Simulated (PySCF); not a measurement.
In(SeMe2)Me3, C5H15InSe.
Z-matrix (Å and degrees, PBE0-D3(BJ)/def2-SVP geometry), rows numbered from 1:
```
In
Se  1  2.9147
C   2  1.9388  1   99.66
C   2  1.9391  1   95.48  3   -98.96
H   3  1.0974  2  109.89  1   -41.29
H   3  1.0979  2  109.98  1  -163.73
H   3  1.0982  2  106.99  1    77.38
H   4  1.0980  2  109.88  1    45.03
H   4  1.0978  2  110.04  1   167.46
H   4  1.0978  2  106.80  1   -73.42
C   1  2.1906  2   95.73  3    33.47
H  11  1.1020  1  109.38  2   170.26
H  11  1.1020  1  112.43  2    51.46
H  11  1.1011  1  111.75  2   -71.06
C   1  2.1808  2   98.08  3   -86.70
H  15  1.1017  1  110.15  2  -174.79
H  15  1.1008  1  111.55  2    65.69
H  15  1.1006  1  111.03  2   -55.56
C   1  2.1874  2   93.68  3   152.38
H  19  1.1015  1  110.24  2   164.67
H  19  1.1016  1  110.92  2    46.05
H  19  1.1007  1  111.86  2   -75.45
```

The closed-shell ground state was solved at several levels (PySCF, density fitting, gas phase). Atoms past krypton carry effective core potentials; spin–orbit coupling is left out.

```
                         level  basis functions  HOMO (eV)  LUMO (eV)  gap (eV)  dipole (D)
                PBE0/def2-SVPD              293      -6.61      -0.35      6.26        3.47
KT2/pcSseg-1 (def2-TZVP on In)              251      -5.46      -1.22      4.24        3.46
```

Problem. Estimate the row for PBE0/pcSseg-1 (def2-TZVP on In), a basis of 251 functions; the other rows only guide the guess.

Solution. HOMO -6.55 eV, LUMO -0.17 eV, gap 6.38 eV, dipole 3.46 D.

Problem. Over all these levels, which gives the widest orbital gap and which the narrowest?

Solution. PBE0/pcSseg-1 (def2-TZVP on In) (global hybrid, 25 % exact exchange) has the widest, 6.38 eV, and KT2/pcSseg-1 (def2-TZVP on In) (GGA) the narrowest, 4.24 eV. The two share the basis. From the narrowest to the widest the HOMO moves by -1.09 eV and the LUMO by +1.05 eV.

Problem. How far do the dipole and the HOMO energy spread over the levels?

Solution. The dipole runs from 3.46 to 3.47 D (mean 3.46 D) and the HOMO from -6.61 to -5.46 eV.

Wall times with 22 atoms in the input: PBE0/pcSseg-1 In:def2-TZVP NMR shielding, 61 s; TDDFT PBE0/def2-SVPD, 92 s; KT2/pcSseg-1 In:def2-TZVP NMR shielding, 94 s. They ran on one thread of Intel Xeon 6975P-C. This isn't a like-for-like benchmark. The hosts were shared with other jobs.
